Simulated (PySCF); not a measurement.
Two species compared at the same levels of theory.

First species: C10H8N2.
SMILES with atom numbers: `[CH:1]#[C:2][CH2:3][n:4]1[n:5][cH:6][c:7]2[cH:8][cH:9][cH:10][cH:11][c:12]12` (hydrogens: H13 on C1; H14, H15 on C3; H16 on C6; H17 on C8; H18 on C9; H19 on C10; H20 on C11)

Second species: C6H14SSi2.
Bonds: C1–C2, C2–C3 (triple), C3–Si4, Si4–C5, C5–Si6, Si6–S7, S7–C8, C8–C9. Hydrogens: H10, H11, H12 on C1; H13, H14 on Si4; H15, H16 on C5; H17, H18 on Si6; H19, H20 on C8; H21, H22, H23 on C9.

Levels: PBE0/pcSseg-1 for dipole moment, HOMO energy, LUMO energy and HOMO–LUMO gap; GFN2-xTB for rotational constant A and rotational constant C. Geometries: GFN2-xTB. Each species is one conformer at its optimised geometry, gas phase, non-relativistic unless stated; the electronic structure was computed with PySCF and density fitting.

Dipoles, sizes and rotational constants follow the conformer. The torsions of the flexible species, by atom-mapped SMILES:
- `[CH:1]#[C:2][CH2:3][n:4]1[n:5][cH:6][c:7]2[cH:8][cH:9][cH:10][cH:11][c:12]12`: C2–C3–N4–N5 117°
- `[CH3:1][C:2]#[C:3][SiH2:4][CH2:5][SiH2:6][S:7][CH2:8][CH3:9]`: C3–Si4–C5–Si6 -170°, Si4–C5–Si6–S7 -60°, C5–Si6–S7–C8 157°, Si6–S7–C8–C9 71°

Values for the first species:

- Dipole moment: 1.56 D
- HOMO energy: -6.47 eV
- LUMO energy: -0.88 eV
- HOMO–LUMO gap: 5.59 eV
- Rotational constant A: 1.674 GHz
- Rotational constant C: 0.600 GHz

(1) Estimate the same properties for the second species, and the change in each.

Answers

(1) 
```
             property      first     second  second less first
        dipole moment     1.56 D     1.61 D            +0.05 D
          HOMO energy   -6.47 eV   -6.69 eV           -0.22 eV
          LUMO energy   -0.88 eV    0.07 eV           +0.95 eV
        HOMO–LUMO gap    5.59 eV    6.76 eV           +1.17 eV
rotational constant A  1.674 GHz  3.756 GHz         +2.082 GHz
rotational constant C  0.600 GHz  0.278 GHz         -0.322 GHz
```

On the first: The dipole matches unit charges of opposite sign 0.33 Å apart (1 e·Å = 4.8032 D).

On the second: The dipole matches unit charges of opposite sign 0.34 Å apart (1 e·Å = 4.8032 D).

Of two timed runs behind this (PBE0/pcSseg-1 NMR shielding; inputs of 20 to 23 atoms), the shorter took 1.7 min of wall time and the longer 2.7 min, on one thread of Arm Neoverse V1 (where recorded). Some hosts were shared with other jobs, which can slow a run.
